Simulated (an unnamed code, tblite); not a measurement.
Removing and adding an electron: Cu(THT)(NH2) (C4H10CuNS). Charge 0, multiplicity 1. Geometry: PBE0-D4/def2-SVP. The unnamed code, gas phase; energy differences of separate SCF runs; the oxidised species was run as a doublet alone; the reduced species was run as a doublet alone.

```xyz
17

Cu    0.571   -0.953    1.851
S     1.443   -0.410   -0.105
C     0.862    1.338   -0.276
C    -0.248    1.327   -1.325
C    -0.938   -0.030   -1.255
C     0.174   -1.063   -1.262
H     1.719    1.963   -0.563
H     0.505    1.663    0.710
H    -0.947    2.161   -1.157
H     0.188    1.465   -2.328
H    -1.514   -0.120   -0.319
H    -1.634   -0.186   -2.095
H    -0.133   -2.056   -0.906
H     0.635   -1.166   -2.256
N    -0.267   -1.484    3.381
H    -0.824   -0.729    3.791
H     0.408   -1.720    4.113
```

The xTB rows come from tblite. LC-ωPBE has ω = 0.4 bohr⁻¹.

Problem. Estimate orbital energies and vertical ionisation energies and electron affinities at: GFN1-xTB; GFN2-xTB; PBE-D4/def2-SVP; PBE-D4/def2-TZVP; PBE0-D4/def2-SVP; PBE0-D4/def2-TZVP; LC-ωPBE/def2-TZVP.

Solution. 
| level | −HOMO (eV) | vertical IE (eV) | −LUMO (eV) | vertical EA (eV) | HOMO–LUMO gap (eV) | IE − EA (eV) | remarks |
| --- | --- | --- | --- | --- | --- | --- | --- |
| GFN1-xTB | 8.90 | 12.28 | 6.71 | 3.69 | 2.19 | 8.59 | – |
| GFN2-xTB | 7.88 | 11.74 | 6.55 | 3.76 | 1.34 | 7.98 | – |
| PBE-D4/def2-SVP | 3.34 | – | 0.73 | -1.40 | 2.61 | – | HOMO above zero (-1 doublet) |
| PBE-D4/def2-TZVP | 3.91 | 7.11 | 1.15 | – | 2.76 | – | – |
| PBE0-D4/def2-SVP | 4.53 | – | -0.20 | -1.60 | 4.73 | – | HOMO above zero (-1 doublet) |
| PBE0-D4/def2-TZVP | 5.04 | 7.04 | 0.23 | – | 4.81 | – | – |
| LC-ωPBE/def2-TZVP | 7.76 | 7.16 | -2.02 | – | 9.78 | – | – |

   A HOMO above zero means that the electron is unbound at that level or that self-interaction error raises the level; the energy of removing that electron tells which. Raw xTB energy differences between charge states are shifted by several eV; the methods need an empirical correction for them. Sets without diffuse functions give affinities that are too small. A negative affinity means that the extra electron isn't bound; its size then hangs on the basis.

Wall-clock times with 17 atoms in the input: PBE-D4/def2-SVP single point in the unnamed code (2 runs), 3 to 7 s each on 4 threads; PBE-D4/def2-TZVP single point in the unnamed code (2 runs), 6 to 12 s each on 4 threads; PBE0-D4/def2-SVP single point in the unnamed code (2 runs), 4 to 18 s each on 4 threads; LC-wPBE/def2-TZVP single point in the unnamed code (2 runs), 7 to 21 s each on 4 threads; PBE0-D4/def2-TZVP single point in the unnamed code (2 runs), 10 to 38 s each on 4 threads. They ran on Arm Neoverse V1. The times give a sense of scale, and aren't a controlled comparison. The hosts were shared, so the times are rough. The unnamed code was a development build.
